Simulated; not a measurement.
`[SeH][SiH]1BO1`. Charge 0, multiplicity 1.

Z-matrix (Å, degrees):
```
Si
B 1 1.896
O 1 1.752 2 42.9
Se 1 2.255 2 124.1 3 -92.6
H 1 1.479 2 125.6 3 80.1
H 2 1.189 1 165.4 3 178.1
H 4 1.470 1 93.6 2 148.0
```

Problem. What are the harmonic wavenumbers in cm⁻¹ at PBE0-D4/def2-TZVP (finite differences of forces, unscaled)? (Best estimate.)

Solution. The program gave: 167, 195, 210, 388, 549, 608, 646, 743, 764, 807, 988, 1333, 2251, 2435, 2691.

Problem. Is this a minimum?

Solution. Yes, all 15 modes are real.

Problem. Give the ideal-gas thermochemistry at 298.15 K and 1 bar (rigid rotor, harmonic oscillator; point group C1, symmetry number 1).

Solution. Zero-point energy 88.4 kJ/mol; H(298) − E = 105.8 kJ/mol; entropy 322.7 J/(mol·K), of which translation 170.2, rotation 111.1, vibration 41.3; G(298) − E = 9.6 kJ/mol.

Problem. Rotational constants (cm⁻¹)?

Solution. 0.4532, 0.05595, 0.05465.

Wall-clock times of runs on this molecule (7 atoms): PBE0-D4/def2-TZVP relaxation, 39 s; PBE0-D4/def2-TZVP vibrational analysis, 1.8 min. They ran on 2 threads of Arm Neoverse V2. The hosts were shared, so the times are rough. The program was a development build.
